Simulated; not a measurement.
Reactions of CH₇FNPSi (`FC[SiH2]NP`).

Gas-phase electronic energies from the program, PBE0-D4/def2-TZVP geometries. CCSD(T)/CBS is the MP2 limit (def2-TZVPP, def2-QZVPP) plus CCSD(T) − MP2 in def2-TZVPP, frozen cores. This one scheme is used for every species, atoms too. For atomizations the MP2-based limit and the directly extrapolated one differ by several kJ/mol either way, and by 10 to 25 for some Ge, Se and Sn compounds, so smaller differences from it don't rank the levels. Functionals use def2-TZVPP. No spin–orbit coupling; open shells (•) take unrestricted orbitals. Spin–orbit coupling would lower the free atoms: a little for C, F, Si. Elements past krypton have def2 core potentials. Bonds to As, Sb, Te are less sure, by a few kJ/mol each and by 10 to 20 or more in all where they break to atoms, as the def2 sets lack core-valence functions. Scalar relativity is left out up to krypton. Each species was taken in one conformer, which may not be the lowest.

```
                                                 reaction  CCSD(T)/CBS(def2) (kcal/mol)
 `FC[SiH2]NP` + `[OH][SbH2]` → `P[O][SbH2]` + `N[SiH2]CF`                          -2.0
                      `FC[SiH2]NP` → `[CH]F` + `[SiH3]NP`                             ?
         `FC[SiH2]NP` + H–F → `F[SiH2]NP` + fluoromethane                         -40.3
           `FC[SiH2]NP` + H₂ → `[SiH3]NP` + fluoromethane                             ?
      `FC[SiH2]NP` + `O[AsH2]` → `PO[AsH2]` + `N[SiH2]CF`                             ?
            `FC[SiH2]NP` → C• + F• + 7 H• + N• + P• + Si•                         946.8
`FC[SiH2]NP` + `B1C[SiH2]1` → `PB1C[SiH2]1` + `N[SiH2]CF`                         -11.8
              `FC[SiH2]NP` + `OCS` → `OCSP` + `N[SiH2]CF`                          -8.8
           `FC[SiH2]NP` → `[CH2]` (triplet) + `F[SiH2]NP`                          50.0
             `FC[SiH2]NP` + H₂Te → `P[TeH]` + `N[SiH2]CF`                         -12.5
```

Fill in the missing values. (Best estimate.)

The program gave: `FC[SiH2]NP` → `[CH]F` + `[SiH3]NP`: +91.1 kcal/mol; `FC[SiH2]NP` + H₂ → `[SiH3]NP` + fluoromethane: -8.9 kcal/mol; `FC[SiH2]NP` + `O[AsH2]` → `PO[AsH2]` + `N[SiH2]CF`: -0.7 kcal/mol.

Largest T1 diagnostic: 0.018, for `[CH]F`.

Wall-clock times of runs on species here (2 to 12 atoms): PBE0-D4/def2-TZVPP single point (19 runs), 0.05 to 7.5 s each on 2 to 4 threads; CCSD(T)/def2-QZVPP single point (6 runs), 0.15 to 16 s each on 2 threads; PBE0-D4/def2-TZVP relaxation (19 runs), 0.15 to 86 s each on 2 to 4 threads; MP2/def2-QZVPP single point (13 runs), 4.6 to 47 s each on 2 to 4 threads; CCSD(T)/def2-TZVPP single point (19 runs), 0.1 s to 3.3 min each on 2 to 4 threads; PBE0-D4/def2-TZVP vibrational analysis (19 runs), 0.15 s to 4.9 min each on 2 to 4 threads. They ran on various AMD EPYC, Arm Neoverse and Intel Xeon processors (where recorded). Some hosts were shared, and the program was a development build.
